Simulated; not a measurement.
`[F][SnH]([SH])[Cl]` + CH₃OH → `C[O][SnH]([SH])[Cl]` + H–F at 298.15 K and 1 bar (ligand exchange at the Sn–F bond).

Calculated with an electronic-structure code (gas phase, PBE0-D4/def2-TZVP geometries, no zero-point term in ΔE). CCSD(T)/CBS is the MP2 limit (def2-TZVPP, def2-QZVPP) plus CCSD(T) − MP2 in def2-TZVPP, frozen cores. This one scheme is used for every species. Elements past krypton have def2 core potentials. For Sn outer-core shells are correlated without core-valence functions, which leaves a few kJ/mol of doubt a bond. Each species was taken in one conformer, which may not be the lowest.

```csv
species,CCSD(T)/CBS energy (Eh),H − E (kJ/mol),S (J/(mol·K))
`[F][SnH]([SH])[Cl]`,-1172.67563,70.9,361.0
CH₃OH,-115.61712,146.3,238.2
`C[O][SnH]([SH])[Cl]`,-1187.88866,180.9,407.9
H–F,-100.39570,33.5,173.6
```

H − E and S are ideal-gas, rigid-rotor, harmonic terms from PBE0-D4/def2-TZVP, for one conformer and one mirror image of each species. 1 Eh = 2625.50 kJ/mol, R = 8.31446 J/(mol·K).

Q: By hand: ΔE, ΔH, ΔS and ΔG.

A: ΔE = (-1187.88866) + (-100.39570) − (-1172.67563) − (-115.61712) = 0.00839 Eh = 22.0 kJ/mol. Δ(H − E) = 180.9 + 33.5 − 70.9 − 146.3 = -2.8, so ΔH = 19.2 kJ/mol. ΔS = 407.9 + 173.6 − 361.0 − 238.2 = -17.7 J/(mol·K). ΔG = 19.2 − 298.15 × (-17.7)/1000 = 24.5 kJ/mol.

Q: By hand: the equilibrium constant, and the temperature at which ΔG would vanish if ΔH and ΔS stayed fixed.

A: log₁₀ K = −ΔG/(RT ln 10) = -4.3. ΔH and −TΔS have one sign here, so there is no such temperature.

ΔH outweighs TΔS. A doubt of 5 kJ/mol in ΔE shifts log₁₀ K by 0.9 here. Other conformers and mirror images would add mixing entropy, several J/(mol·K) or more a flexible species. Modes under 60 cm⁻¹, often nearly free rotors, make the harmonic entropy too high. These are equilibria of isolated gas molecules and say nothing of rates. Largest T1 diagnostic: 0.013 (customary marks: 0.02 for closed shells, 0.045 for open ones).

Wall times of runs on species here (2 to 10 atoms): PBE0-D4/def2-TZVPP single point (4 runs), 0.15 to 3.1 s each; MP2/def2-QZVPP single point (2 runs), 18 to 19 s each; PBE0-D4/def2-TZVP relaxation (4 runs), 0.76 to 60 s each; PBE0-D4/def2-TZVP vibrational analysis (4 runs), 1.2 s to 2.4 min each. They ran on 2 to 4 threads of AMD EPYC 7R13 (where recorded). Some hosts were shared, so the times are rough. The program was a development build.
